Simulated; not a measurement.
`C=CB(C)Cl` → `B/C(C)=C/Cl`  (isomerisation)

Computed with an electronic-structure code on PBE0-D4/def2-TZVP structures; ΔE is electronic, products minus reactants. CCSD(T)/CBS adds triple-zeta CCSD(T) − MP2 to the extrapolated MP2 energy (def2 sets, frozen cores). Each species was taken in one conformer, which may not be the lowest.

`C=CB(C)Cl`:

```xyz
11

C    -1.497    0.573    1.396
C    -0.941    0.047    0.304
B     0.577    0.037    0.009
C     1.193   -0.571   -1.285
Cl    1.677    0.796    1.173
H    -0.888    1.041    2.163
H    -2.570    0.555    1.567
H    -1.602   -0.413   -0.430
H     0.542   -1.310   -1.759
H     1.323    0.246   -2.008
H     2.184   -1.000   -1.129
```

`B/C(C)=C/Cl`:

```xyz
11

B    -0.913    0.829   -1.057
C    -0.123   -0.001   -0.040
C     1.331    0.200    0.260
C    -0.850   -0.946    0.578
Cl   -0.225   -2.017    1.761
H    -2.074    0.597   -1.233
H    -0.385    1.705   -1.678
H     1.742    1.018   -0.331
H     1.490    0.425    1.319
H     1.908   -0.704    0.044
H    -1.901   -1.107    0.376
```

```
      species  SCS-MP2/def2-TZVPP energy (Eh)
  `C=CB(C)Cl`                      -602.16813
`B/C(C)=C/Cl`                      -602.09892
```

(1) Work out ΔE.

Largest T1 diagnostic among the species: 0.011.

Answers

(1) ΔE = (-602.09892) − (-602.16813) = 0.06921 Eh = +43.4 kcal/mol. CCSD(T)/CBS gives +44.5 kcal/mol.

From PBE to PBE0 (25 % exact exchange), in def2-TZVPP and without D4, ΔE moves by +1.6 kcal/mol. In def2-TZVPP, CCSD(T) changes the Hartree–Fock value by −1.8 kcal/mol (the triples alone add −0.7 kcal/mol) and MP2 changes it by −2.1 kcal/mol.

Wall-clock times of runs on species here (11 atoms): PBE0-D4/def2-TZVPP single point (2 runs), 1.9 to 2.3 s each; PBE0-D4/def2-TZVP relaxation (2 runs), 17 to 82 s each; CCSD(T)/def2-TZVPP single point (2 runs), 43 s to 1.8 min each; PBE0-D4/def2-TZVP vibrational analysis, 2 min. They ran on 4 threads of Arm Neoverse V2 or Intel Xeon 6975P-C. The hosts were shared, so the times are rough. The program was a development build.
